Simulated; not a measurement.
Species: H$_{3}$InO$_{2}$, SMILES `[OH][InH][OH]` (charge 0, multiplicity 1), formula H$_{3}$InO$_{2}$.

Question: How many basis functions does frozen-core CCSD(T)/def2-TZVPP // B3LYP-D3(BJ)/def2-TZVP use, how many core orbitals are frozen, and how many electrons are correlated?

Answer: 154 basis functions and 6 frozen orbitals, which leaves 28 correlated electrons (filled d shells below the valence shell are correlated). Core time is of the order of minutes.
